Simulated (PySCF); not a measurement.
Unknowns

How the numbers were obtained: couplings computed with B3LYP/pcJ-1 (spin–dipole term left out of most H,H and C,H couplings), geometry from GFN2-xTB, NMR shieldings at PBE0/pcSseg-1/GIAO, in PySCF 2.14.0 with density-fitted response routines (no solvent, single conformer, non-relativistic, fast rotation and ring inversion assumed for equivalent nuclei).

Scale: 1H (31.72 ppm), 13C (186.93 ppm) vs TMS (reference shieldings calculated alike). Multiplet labels drop J under 1 Hz and among equivalent protons, and merge close values. Unscaled 3J(H,H) run several per cent high. Splittings of carbon signals by F and P are missing where no couplings were computed. Where no couplings were computed, multiplicities follow the n + 1 count of equivalent neighbours, and m marks all less simple cases (inequivalent or close neighbours, rings, F or P nearby). Shifts are as computed. Against solution values, carbons near 30 ppm lie about +3 ppm off and those near 130 ppm about +5 ppm. Of 1211 compounds with measured shifts, 218 miss one by over three times the rms of a fit or turn the order of signals round; such compounds aren't used in these exercises. OH and NH positions are gas-phase values without hydrogen bonding to other molecules.

Q: C₈H₇O₂P. 1H NMR (400 MHz, computed): δ 7.61 (m, 2H), 7.31 (m, 2H), 6.76 (m, 2H), 5.36 (m, 1H). 13C{1H} NMR (computed): δ 152.4 (CH), 148.7 (CH), 125.1 (C), 122.0 (CH). What is it?

A: SMILES C1=C(PC2=COC=C2)C=CO1. 4 carbon signals for 8 carbons: some carbons are equivalent by symmetry or fast rotation. Carbon types of the structure: 2 × C, 6 × CH, leaving 1 H on heteroatoms. δC 152.4, 148.7: aromatic CH next to the ring oxygen. δC 125.1: substituted aromatic carbon. δC 122.0: aromatic CH. δH 7.61, 7.31: hydrogen on an aromatic CH next to the ring oxygen; ring-current deshielding.

The shifts were computed for this structure.

Q: C₃H₈N₂. 1H NMR (400 MHz, computed): δ 4.90 (br s, 2H), 1.97 (s, 3H), 1.64 (s, 3H). 13C{1H} NMR (computed): δ 138.4 (C), 29.6 (CH3), 13.8 (CH3). Give a structure.

A: `CC(C)=NN`. Rings plus π bonds: 1 (no ring in the answer). 3 carbon signals for 3 carbons: no two carbons are equivalent. Carbon types of the structure: 1 × C, 2 × CH3, leaving 2 H on heteroatoms. δC 138.4: C=N carbon. δC 29.6, 13.8: methyl carbon; a saturated carbon with 1 carbon neighbour and no heteroatom attached. δH 4.90: hydrogen on a nitrogen bonded to O or N; exchangeable; this is the value without hydrogen bonding to other molecules. δH 1.97, 1.64: hydrogen on a methyl carbon.

The shifts were computed for this structure.

Q: C₉H₃N₃. 1H NMR (500 MHz, computed): δ 8.15 (d, 2H), 7.95 (t, 1H). 13C{1H} NMR (computed): δ 143.2 (CH), 137.7 (CH), 126.7 (C), 124.0 (C), 120.3 (C), 118.7 (C). What is it?

A: 1,2,3-Tricyanobenzene (SMILES N#Cc1cccc(C#N)c1C#N). The formula gives 10 degrees of unsaturation (1 ring in the answer). 6 carbon signals for 9 carbons: some carbons are equivalent by symmetry or fast rotation. Carbon types of the structure: 6 × C, 3 × CH, which accounts for all hydrogens. δC 143.2, 137.7: aromatic CH. δC 126.7, 124.0: substituted aromatic carbon. δC 120.3, 118.7: nitrile carbon; typical of a nitrile. δH 8.15, 7.95: hydrogen on an aromatic CH; ring-current deshielding.

This is the structure that produced the data.

Wall-clock times: PBE0/pcSseg-1 NMR shielding (3 runs, 13 to 18 atoms), 25 to 44 s each; B3LYP/pcJ-1 indirect spin-spin coupling (13 atoms), 59 s. They ran on one thread of Arm Neoverse V1 (where recorded). This isn't a like-for-like benchmark. Some hosts were shared with other jobs, which can slow a run.
